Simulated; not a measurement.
Program: an electronic-structure code.

input.yaml

```yaml
accuracy: low
crystal:
  lattice:
    - [0.0, 5.43, 5.43]
    - [5.43, 0.0, 5.43]
    - [5.43, 5.43, 0.0]
  atoms:
    - { symbol: Si, position: [0.02910117, 0.00363431, -0.01647118] }
    - { symbol: Si, position: [0.15658125, 0.1698246, 0.08432485] }
    - { symbol: Si, position: [-0.04702108, 0.01224155, 0.44360027] }
    - { symbol: Si, position: [-0.01950011, 0.14305365, 0.65167341] }
    - { symbol: Si, position: [0.01940426, 0.51501098, -0.08650434] }
    - { symbol: Si, position: [0.09419201, 0.62979736, 0.08958634] }
    - { symbol: Si, position: [-0.05599301, 0.51153485, 0.46912274] }
    - { symbol: Si, position: [0.14851914, 0.61088567, 0.57306619] }
    - { symbol: Si, position: [0.53496076, -0.01200843, -0.02230203] }
    - { symbol: Si, position: [0.6342924, 0.12852791, 0.1191122] }
    - { symbol: Si, position: [0.36617792, 0.00536387, 0.49160306] }
    - { symbol: Si, position: [0.58818113, 0.08556747, 0.59739806] }
    - { symbol: Si, position: [0.47177517, 0.49341578, 0.04121601] }
    - { symbol: Si, position: [0.6501026, 0.61666127, 0.13053674] }
    - { symbol: Si, position: [0.53391749, 0.46389057, 0.50448765] }
    - { symbol: Si, position: [0.59894977, 0.66753978, 0.60294438] }
    - { symbol: O, position: [0.18127276, 0.82909494, 0.42267564], spin: 1.0 }
magnetization:
  spin_polarized: true
basis:
  ecutwfc: 420.0
kpoints:
  mp_grid: { grid: [2, 2, 2] }
hamiltonian:
  xc: pbe
  pseudopotentials: { kind: paw, paw: { folder: soft_1 } }
scf:
  occupations: { method: fermi_dirac, width: 0.02 }
  lower_state_search: "off"
  max_iter: 68
md:
  timestep: 10.0
  n_steps: 25
  ensemble: nvt_langevin
  temperature: 1680.0
  initial_velocities: maxwell_boltzmann
  seed: 743775
  friction: 0.05
```

Launched with:

```bash
$ dft run input.yaml --threads 1 --pin off --max-ram 3072MiB --backend cpu --events-out ev --progress --plain --runs-dir out
```

Q: What happens when this is run, and what is wrong with the input?

A: The time step is many times too long. The program accepted the input, but its numbers aren't properties of this system. The run was cut off at its time limit.

```
WARN: the starting moments were not kept: the SCF closed with an absolute magnetisation of 6.8e-6 μB, where they sum to 1 μB in size (1 site). That is at most 0.1 of that sum. Measured as dr2_m measures the in/out step, that magnetisation stands 2.5e-12 eV from none, at or under the dr2_threshold …
md step     0: t =     0.00 fs  T =  1581.2 K  F+E_penalty+E_count = -10733.99499797 eV  E_kin = 3.474509 eV  (14 SCF iters)
md step     1: t =    10.00 fs  T =  1685.7 K  F+E_penalty+E_count = -10733.41896731 eV  E_kin = 3.704266 eV  (9 SCF iters)
md step     2: t =    20.00 fs  T =  1505.8 K  F+E_penalty+E_count = -10732.71507294 eV  E_kin = 3.308865 eV  (8 SCF iters)
md step     3: t =    30.00 fs  T =  1956.3 K  F+E_penalty+E_count = -10734.01256982 eV  E_kin = 4.298885 eV  (10 SCF iters)
md step     4: t =    40.00 fs  T =  1460.8 K  F+E_penalty+E_count = -10734.57877525 eV  E_kin = 3.210012 eV  (9 SCF iters)
md step     5: t =    50.00 fs  T =   976.0 K  F+E_penalty+E_count = -10734.57173738 eV  E_kin = 2.144605 eV  (9 SCF iters)
md step     6: t =    60.00 fs  T =  1397.0 K  F+E_penalty+E_count = -10735.13247947 eV  E_kin = 3.069879 eV  (8 SCF iters)
md step     7: t =    70.00 fs  T =   967.9 K  F+E_penalty+E_count = -10735.15498902 eV  E_kin = 2.126960 eV  (9 SCF iters)
md step     8: t =    80.00 fs  T =  1227.9 K  F+E_penalty+E_count = -10734.50540948 eV  E_kin = 2.698298 eV  (10 SCF iters)
md step     9: t =    90.00 fs  T =  1385.8 K  F+E_penalty+E_count = -10733.97094164 eV  E_kin = 3.045124 eV  (9 SCF iters)
md step    10: t =   100.00 fs  T =  1201.3 K  F+E_penalty+E_count = -10734.61391399 eV  E_kin = 2.639756 eV  (9 SCF iters)
md step    11: t =   110.00 fs  T =  1424.1 K  F+E_penalty+E_count = -10735.16268697 eV  E_kin = 3.129368 eV  (9 SCF iters)
md step    12: t =   120.00 fs  T =  1064.3 K  F+E_penalty+E_count = -10734.94146599 eV  E_kin = 2.338717 eV  (9 SCF iters)
Error: SIGTERM received: cancelled by the caller after 5 completed SCF iterations
```

Run time: the PBE dynamics run behind this (17 atoms in its input) was stopped at its time limit after 4 min of wall time on one thread of Arm Neoverse V2, with a peak memory of 0.65 GiB. The host was shared, so the time is rough. The program was a development build.
